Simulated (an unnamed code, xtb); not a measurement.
One start relaxed at several levels (xtb for GFN2-xTB, else the unnamed code in def2-TZVP; the unnamed code runs restricted): C2H8GaN (intended: SMILES CN[CH2][GaH2]), torsions set: C1-N2-C3-Ga4 = 120 deg, H5-C1-N2-C3 = 60 deg, N2-C3-Ga4-H11 = 60 deg.

```xyz
12

C     -1.2030     1.0413     0.7757
N      0.1463     0.7983     0.2991
C      0.4378    -0.5968     0.1295
Ga     0.9185    -1.1050    -1.6747
H     -1.2764     0.5169     1.7650
H     -1.9778     0.7096     0.0604
H     -1.4025     2.1166     0.9533
H      0.8223     1.1755     1.0160
H      1.2828    -0.8161     0.8297
H     -0.4254    -1.1737     0.5524
H      2.2544    -0.3667    -2.3083
H      0.4230    -2.2999    -2.3983
```
Charge 0, spin multiplicity 1.

Bonds are judged by distance (1.2 times the sum of covalent radii, 1.32 for bridging hydrogen, 1.5 where pieces are held stiffly; atoms across a flat four-ring of two O, N, S or halogen bridges, and doubly bridged s-block atoms, are not joined).

```json
[
 {"level": "GFN2-xTB", "first stationary point": "minimum", "lowering from it (kcal/mol)": "0.0", "final structure": "same bonds", "point group": "C1", "C–Ga bonds (Å)": "2.049", "C–N bonds (Å)": "1.443 to 1.459", "Ga–N bonds (Å)": "-", "lowest mode (cm⁻¹)": "122", "rough cost (core-s, shared machine)": "-"},
 {"level": "PBE", "first stationary point": "minimum", "lowering from it (kcal/mol)": "0.0", "final structure": "formed N–Ga (bonds: 1 C–Ga, 5 C–H, 2 C–N, 2 Ga–H, 1 Ga–N, 1 H–N)", "point group": "C1", "C–Ga bonds (Å)": "1.992", "C–N bonds (Å)": "1.462 to 1.508", "Ga–N bonds (Å)": "2.169", "lowest mode (cm⁻¹)": "89", "rough cost (core-s, shared machine)": "200"},
 {"level": "B3LYP (VWN5)", "first stationary point": "minimum", "lowering from it (kcal/mol)": "0.0", "final structure": "formed N–Ga (bonds: 1 C–Ga, 5 C–H, 2 C–N, 2 Ga–H, 1 Ga–N, 1 H–N)", "point group": "C1", "C–Ga bonds (Å)": "1.988", "C–N bonds (Å)": "1.460 to 1.508", "Ga–N bonds (Å)": "2.180", "lowest mode (cm⁻¹)": "93", "rough cost (core-s, shared machine)": "300"}
]
```

PBE: The intended structure (SMILES CN[CH2][GaH2]) lies 4.56 kcal/mol higher at this level.
B3LYP (VWN5): The intended structure (SMILES CN[CH2][GaH2]) lies 3.45 kcal/mol higher at this level.
